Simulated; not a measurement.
Q: Coulomb parameter of the 4f shell of the europium ion Eu+ in the model configuration [Xe] 4f5 6s1 6p2, as a second difference U = [E(n + 1) + E(n - 1) - 2 E(n)] / (1)^2 with all orbitals relaxed. "Bare": the charge of the atom changes with n. "Screened": the 6p shell takes up the change at fixed total charge, which measures U(4f,4f) + U(6p,6p) - 2 U(4f,6p). Method: Dirac Kohn-Sham, LDA (Slater exchange, Perdew-Wang correlation), spin-unpolarised, spherical densities, finite nucleus; open shells are shared between the two j in proportion to 2j + 1; Fermi nuclear charge, rms radius 5.1115 fm; computed with a radial shooting solver on a logarithmic mesh with Libxc functionals. Estimate both.

A: U(bare) = 17.565 eV, U(screened by 6p) = 9.953 eV, against the Slater integral F0(4f,4f) = 30.214 eV with frozen orbitals.

Timing: 5 timed runs behind this needed 0.13 to 0.15 s of wall time each (median 0.14 s), on one thread (processor not recorded).
